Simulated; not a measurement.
`N[Si@H](Cl)[Si@@H](N)F` + `BN=C` → `B[SiH](N)F` + `C=N[SiH](N)Cl`  (redistribution)

Isolated molecules relaxed with PBE0-D4/def2-TZVP; ΔE leaves out vibrations. CBS: MP2 limit from def2 TZ/QZ plus the TZ coupled-cluster correction, frozen cores. DFT in def2-TZVPP. One conformer a species, not always the lowest.

```csv
species,r2SCAN energy (Eh)
`N[Si@H](Cl)[Si@@H](N)F`,-1252.28102
`BN=C`,-120.07176
`B[SiH](N)F`,-471.97125
`C=N[SiH](N)Cl`,-900.34217
```

Q: Work out ΔE.

A: ΔE = (-471.97125) + (-900.34217) − (-1252.28102) − (-120.07176) = 0.03936 Eh = +1.07 eV. CCSD(T)/CBS gives +0.87 eV.

Largest T1 diagnostic among the species: 0.016.

From PBE to PBE0 (25 % exact exchange), in def2-TZVPP and without D4, ΔE moves by −0.15 eV. In def2-TZVPP, CCSD(T) changes the Hartree–Fock value by +0.28 eV (the triples alone add +0.05 eV) and MP2 changes it by +0.26 eV.

Wall-clock times of runs on species here: PBE0-D4/def2-TZVP vibrational analysis (3 runs), 40 s to 2.2 min each. They ran on 2 to 4 threads of various Arm Neoverse and Intel Xeon processors. Shared hosts; development build.
